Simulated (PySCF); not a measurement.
Screening by computed properties: pick the candidate that meets the target.

Each SMILES stands for a single optimised conformer of the isolated species, non-relativistic unless stated. Electronic properties by PySCF.

The conformers computed, where there is a choice (atom-mapped SMILES and torsion angles):
- `[H]/[N:7]=[C:5](/[CH2:4][C:3]#[C:2][CH2:1])[CH3:6]`: C3–C4–C5–C6 -70°
- `[CH3:1][C@H:2]([NH:3])[CH:4]=[C:5]1[CH:6]=[CH:7]1`: C1–C2–C4–C5 35°, H–N3–C2–C1 -30°
- `[CH3:1][C@@H:2]([NH2:3])/[CH:4]=[C:5]1[C:6]=[CH:7]\1`: C1–C2–C4–C5 68°, H–N3–C2–C1 58°, H–N3–C2–C1 -62°
- `[CH2:1][S@:2](=[O:3])[C:4](=[CH2:5])[O:6][CH:7]([F:8])[F:9]`: C1–S2–C4–C5 -97°, S2–C4–O6–C7 -41°, C4–O6–C7–F8 180°
- `[CH3:1][SiH:2]/[C:3](=[CH:4]\[SiH3:5])[CH:6]([F:7])[F:8]`: C1–Si2–C3–C4 0°, Si2–C3–C6–F7 -57°
- `[H]/[C:1]=[CH:2]\[N:3]=[C:4]1[CH2:5][CH2:6][CH2:7]1`: C1–C2–N3–C4 -47°

Task: Wanted: smallest rotational constant between 1.1 GHz and 1.4 GHz (GFN2-xTB) and isotropic g value below 2.0027 (unrestricted B3LYP/pcH-1, mean-field spin–orbit), at GFN2-xTB geometries. Which candidate meets both?
A. `C([CH2])#CC/C(=N/[H])C` [radical]
B. `[CH2][S@](=O)C(=C)OC(F)F` [radical]
C. `C(=C1C=C1)[C@H](C)[NH]` [radical]
D. `[H]/[C]=C\N=C1CCC1` [radical]
E. `C[SiH]/C(=C\[SiH3])C(F)F` [radical]
F. `[C@H](N)(/C=C1[C]=C\1)C` [radical]

Result: F. Computed values:
| species | smallest rotational constant | isotropic g value |
| --- | --- | --- |
| C[SiH]/C(=C\[SiH3])C(F)F [radical] | 0.671 GHz | 2.00336 |
| [CH2][S@](=O)C(=C)OC(F)F [radical] | 0.956 GHz | 2.00237 |
| C([CH2])#CC/C(=N/[H])C [radical] | 1.270 GHz | 2.00277 |
| [C@H](N)(/C=C1[C]=C\1)C [radical] | 1.328 GHz | 2.00262 |
| [H]/[C]=C\N=C1CCC1 [radical] | 1.512 GHz | 2.00221 |
| C(=C1C=C1)[C@H](C)[NH] [radical] | 1.609 GHz | 2.00366 |

Run times: 6 timed runs behind this (inputs of 14 to 17 atoms) needed 42 s to 2 min of wall time each (median 57 s), on one thread of various AMD EPYC and Arm Neoverse processors. The hosts were shared with other jobs, which can slow a run.
